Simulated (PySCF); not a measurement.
Order these species by their calculated properties.

Each SMILES stands for a single optimised conformer of the isolated species, non-relativistic unless stated; the electronic structure was computed with PySCF and density fitting.

The conformers computed, where there is a choice (atom-mapped SMILES and torsion angles):
- `[F:1][CH2:2][C:3]([F:4])([F:5])[O:6][CH2:7][CH2:8][SiH3:9]`: F1–C2–C3–F4 57°, C2–C3–O6–C7 180°, C3–O6–C7–C8 180°, O6–C7–C8–Si9 180°
- `[O:1]=[C:2]([SiH2:3][OH:4])[C:5]([F:6])([F:7])[F:8]`: O1–C2–Si3–O4 0°, O1–C2–C5–F6 -121°, H–O4–Si3–C2 -1°
- `[CH3:1][O:2][CH2:3][C@H:4]([CH3:5])[CH2:6][CH2:7][F:8]`: C1–O2–C3–C4 179°, O2–C3–C4–C5 -162°, C3–C4–C6–C7 -64°, C4–C6–C7–F8 -171°
- `[CH:1]#[C:2][C@@H:3]([CH:4]([F:5])[F:6])[Si:7]([F:8])([PH2:9])[PH2:10]`: C2–C3–C4–F5 72°, C2–C3–Si7–F8 -22°, H–P9–Si7–C3 91°, H–P9–Si7–C3 -176°, H–P10–Si7–C3 -70°, H–P10–Si7–C3 -162°
- `[CH2:1]=[N:2][CH2:3][C@H:4]([CH3:5])[SiH2:6][N:7]=[CH2:8]`: C1–N2–C3–C4 118°, N2–C3–C4–C5 166°, C3–C4–Si6–N7 55°, C4–Si6–N7–C8 -114°
- `[CH3:1][CH2:2][CH2:3][O:4][Si:5]([F:6])([F:7])[CH2:8][F:9]`: C1–C2–C3–O4 180°, C2–C3–O4–Si5 -165°, C3–O4–Si5–F6 174°, O4–Si5–C8–F9 -24°
- `[CH3:1][CH:2]([CH3:3])[NH:4][Si@H:5]1[CH2:6][CH:7]=[N:8]1`: C1–C2–N4–Si5 -154°, C2–N4–Si5–C6 166°
- `[CH3:1][C:2]#[C:3][C@@H:4]1[SiH2:5][CH2:6][Si@@H:7]1[S:8][CH3:9]`: C6–Si7–S8–C9 -167°
- `[CH3:1][N:2]([CH3:3])[C@H:4]1[CH2:5][CH2:6][Si:7]1([PH2:8])[PH2:9]`: C1–N2–C4–C5 170°, H–P8–Si7–C6 -171°, H–P8–Si7–C6 97°, H–P9–Si7–C6 -69°, H–P9–Si7–C6 23°
- `[CH3:1][SiH2:2][CH2:3][O:4][C:5]([F:6])([F:7])[CH2:8][F:9]`: C1–Si2–C3–O4 63°, Si2–C3–O4–C5 180°, C3–O4–C5–F6 -58°, O4–C5–C8–F9 179°
- `[SiH3:1]/[CH:2]=[C:3](/[SiH3:4])[CH:5]1[CH2:6][C:7](=[S:8])[CH2:9]1`: C2–C3–C5–C6 144°
- `[CH3:1][SiH2:2][Si@@H:3]([NH2:4])[SiH3:5]`: C1–Si2–Si3–N4 -65°, H–N4–Si3–Si2 -48°, H–N4–Si3–Si2 174°

The conformers of `CC1=C[C@@]12COC[C@@H]2F` and `CN(C)[C@@H]1C=N[SiH2]C1` aren't listed.

Question: Rank by HOMO energy, highest first (PBE0/pcSseg-1 at GFN2-xTB geometries).
A. `O=C([SiH2]O)C(F)(F)F`
B. `CC1=C[C@@]12COC[C@@H]2F`
C. `FCC(F)(F)OCC[SiH3]`
D. `COC[C@H](C)CCF`
E. `C#C[C@@H](C(F)F)[Si](F)(P)P`
F. `C=NC[C@H](C)[SiH2]N=C`

Answer: F (-6.67 eV), B (-6.86 eV), E (-7.37 eV), D (-7.56 eV), A (-8.05 eV), C (-9.15 eV).

Q: Give the two extremes of that set in hartree.

A: `FCC(F)(F)OCC[SiH3]`: -0.336 Eh; `C=NC[C@H](C)[SiH2]N=C`: -0.245 Eh.

Question: Rank by dipole moment, lowest first (PBE0/pcSseg-1 at GFN2-xTB geometries).
A. `FCC(F)(F)OCC[SiH3]`
B. `C1[SiH2][C@@H](C#CC)[Si@H]1SC`
C. `O=C([SiH2]O)C(F)(F)F`
D. `CCCO[Si](F)(F)CF`
E. `CN(C)[C@H]1CC[Si]1(P)P`
F. `CC(C)N[Si@H]1CC=N1`

Answer: E (0.75 D), B (1.14 D), C (1.31 D), D (1.83 D), F (2.20 D), A (3.09 D).

Q: By how much do the two ends of that ranking differ?

A: By 2.34 D, between `FCC(F)(F)OCC[SiH3]` and `CN(C)[C@H]1CC[Si]1(P)P`.

Question: Rank by HOMO–LUMO gap, highest first (PBE0/pcSseg-1 at GFN2-xTB geometries).
A. `CN(C)[C@@H]1C=N[SiH2]C1`
B. `CN(C)[C@H]1CC[Si]1(P)P`
C. `CC1=C[C@@]12COC[C@@H]2F`
D. `FCC(F)(F)OCC[SiH3]`
E. `COC[C@H](C)CCF`
F. `CCCO[Si](CF)(F)F`
G. `CC(C)N[Si@H]1CC=N1`
H. `C([SiH2]C)OC(CF)(F)F`

Answer: H (9.94 eV), D (9.70 eV), F (9.30 eV), E (8.90 eV), C (7.02 eV), G (6.28 eV), B (6.00 eV), A (5.89 eV).

Question: Rank by smallest rotational constant, highest first (GFN2-xTB).
A. `CC#C[C@@H]1[SiH2]C[Si@@H]1SC`
B. `CC(C)N[Si@H]1CC=N1`
C. `C[SiH2][Si@@H](N)[SiH3]`
D. `C(F)(F)(F)C(=O)[SiH2]O`
E. `C=NC[C@H](C)[SiH2]N=C`
F. `[SiH3]/C=C(/[SiH3])C1CC(=S)C1`
G. `COC[C@H](C)CCF`
H. `CCCO[Si](F)(F)CF`

Answer: C (1.126 GHz), E (1.027 GHz), D (0.949 GHz), G (0.855 GHz), B (0.794 GHz), H (0.615 GHz), A (0.536 GHz), F (0.423 GHz).

Time and hardware: 14 timed runs behind this (inputs of 11 to 24 atoms) took 29 s to 2.4 min of wall time each (median 53 s), on one thread of various Arm Neoverse and Intel Xeon processors. The hosts were shared with other jobs, which can slow a run.
